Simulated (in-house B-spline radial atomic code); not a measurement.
A radial electron density 4πr²n(r) was computed for an atom or ion in its tabulated ground configuration with an all-electron radial atomic-structure program (B-spline basis); method: Dirac-Kohn-Sham B97-1, spherical fractional occupations. Columns: r (bohr), 4πr²n(r) (electrons per bohr), bar.

```
0.000187    6.678 #
0.000232    9.101 ##
0.000287    12.19 ##
0.000357    16.25 ###
0.000442    21.32 ####
0.000548    27.75 ######
 0.00068    35.82 #######
0.000843    45.72 #########
 0.00105    58.03 ############
  0.0013    72.28 ###############
 0.00161    88.78 ##################
   0.002    107.5 ######################
 0.00247    126.9 ##########################
 0.00307    146.8 ##############################
 0.00381    164.6 ##################################
 0.00472    178.1 ####################################
 0.00585      185 ######################################
 0.00726    183.9 #####################################
   0.009    175.8 ####################################
  0.0112    164.4 #################################
  0.0138    157.5 ################################
  0.0172    161.8 #################################
  0.0213    179.4 #####################################
  0.0264    202.4 #########################################
  0.0328    214.7 ############################################
  0.0406      205 ##########################################
  0.0504    183.4 #####################################
  0.0625      178 ####################################
  0.0775    199.6 #########################################
  0.0961    216.2 ############################################
   0.119    192.5 #######################################
   0.148    152.7 ###############################
   0.183    150.8 ###############################
   0.227    166.3 ##################################
   0.282    139.4 ############################
    0.35    86.87 ##################
   0.434    64.51 #############
   0.538    64.78 #############
   0.667    55.92 ###########
   0.827    39.17 ########
    1.03    24.67 #####
    1.27    14.01 ###
    1.58    5.855 #
    1.96    1.634 
    2.43   0.2708 
    3.01  0.02321 
    3.73 0.0008588 
    4.63 1.069e-05
```

Problem. Which atom or ion is it?
A. Hs7+
B. Sg7+
C. Bh7+
D. Db7+

Solution. C. The area under the curve, ∫4πr²n dr = ∫r·4πr²n d(ln r) on this logarithmic grid, is 100 electrons, which only this option has. The configuration is [Rn] 5f14.

The calculation behind this took 2.9 s on one thread (processor not recorded).
